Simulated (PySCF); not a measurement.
Isomers of C5H9NO2, from PBE0-D3(BJ)/def2-SVP geometry optimisation, gas phase (PySCF). One conformer each, no zero-point energy, no frequencies.

Question: Which is lower in electronic energy at this level?
A. `[O:1]=[N+:2]([O-:3])[CH:4]1[CH2:5][CH2:6][CH2:7][CH2:8]1` with O1–N2–C4–C5 73°, N2–C4–C5–C6 -94°, C4–C5–C6–C7 -39°, C5–C6–C7–C8 39°, C6–C7–C8–C4 -23°: A = 4057, B = 1553, C = 1501 MHz, dipole 3.71 D
B. `[CH3:1][O:2][CH2:3][C@@H:4]([C:5]#[N:6])[O:7][CH3:8]` with C1–O2–C3–C4 -173°, O2–C3–C4–C5 63°, C3–C4–O7–C8 172°: A = 3409, B = 1230, C = 952.7 MHz, dipole 3.51 D

Answer: B. That is `COC[C@@H](C#N)OC`, 4.8 kcal/mol below the other.

```csv
SMILES,mapped SMILES,E (Eh),relative (kcal/mol),relative (kJ/mol),dipole (D)
COC[C@@H](C#N)OC,[CH3:1][O:2][CH2:3][C@@H:4]([C:5]#[N:6])[O:7][CH3:8],-400.34389,0.0,0.0,3.51
O=[N+]([O-])C1CCCC1,[O:1]=[N+:2]([O-:3])[CH:4]1[CH2:5][CH2:6][CH2:7][CH2:8]1,-400.33626,4.8,20.0,3.71
```

As drawn, the higher has an N–O linkage, which the lower lacks.

Of two timed runs behind this (PBE0-D3(BJ)/def2-SVP geometry optimisation; inputs of 17 atoms), the shorter took 81 s of wall time and the longer 2.7 min, on one thread of Arm Neoverse V1 (where recorded). Some hosts were shared with other jobs, which can slow a run.
